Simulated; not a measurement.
Exchange energies: the exact (Fock) value of the Kohn-Sham orbitals and density-functional approximations, as 100 (|E| - |E exact|)/|E exact|, negative where the magnitude is too small. Species: Bh [Rn] 5f14 6d5 7s2; Eu60+ [He] 2s1; Yb42+ [Ar] 3d10; Bk24+ [Xe] 4f14 5d5. All-electron calculation, non-relativistic Kohn-Sham, exchange-only LDA, spin-polarised, spherical densities, point nucleus. Program: a radial shooting solver on a logarithmic mesh with Libxc functionals. Every spin shell is full or empty, so the densities are truly spherical. Functionals are evaluated on that one density, not self-consistently.

functional,Bh,Eu60+,Yb42+,Bk24+
exact (hartree),-552.857,-45.0799,-206.496,-448.022
LDA,-3.32,-13.16,-5.42,-3.69
PBE,-0.33,-1.40,-0.73,-0.40
PBEsol,-1.59,-5.61,-2.62,-1.77
PW91,+0.03,-1.09,-0.32,-0.03
OPTX,+2.23,-0.25,+1.10,+2.02
SOGGA,-1.60,-5.79,-2.65,-1.78
EV93,-0.58,+4.06,-0.30,-0.55
Tao-Mo,-0.82,+0.42,-1.07,-0.89

Time and hardware: 4 timed runs behind this needed 0.08 to 0.5 s of wall time each, on one thread (processor not recorded).
